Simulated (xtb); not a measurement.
H₅GeSi, charge +3, singlet, at a GFN2-xTB geometry of the parent state (a state made from the parent by changing its charge).

xtb was given this input:
```
$ xtb mol.xyz --gfn 2 --chrg 3 --uhf 0 --json

# file mol.xyz
7

Si    -1.70101792     0.20606523    -0.02216430
Ge     0.81377401    -0.09832460     0.01055288
H     -2.07791822    -0.81651930    -1.00525857
H     -1.79247615     1.60745529    -0.45097205
H     -2.02047103    -0.08304064     1.38091505
H      1.69192365    -1.32782332     0.38792457
H      1.97242415     0.88140175    -0.34000111
```

**Question.** What does this run give for the partial charges in atom order, HOMO-LUMO gap?

**Answer.** 
```
Item                                                                                     Value
-----------------------------  ---------------------------------------------------------------
partial charges in atom order  Si1 0.74, Ge2 0.54, H3 0.30, H4 0.30, H5 0.30, H6 0.40, H7 0.40
HOMO-LUMO gap                                                                          0.10 eV
```

The levels around this tiny gap are fractionally occupied (1.86, 1.82 and 0.32 electrons) through xtb's electronic smearing, so the charges and gap aren't those of a clean closed-shell singlet. The singlet was set, not shown to be the ground state.
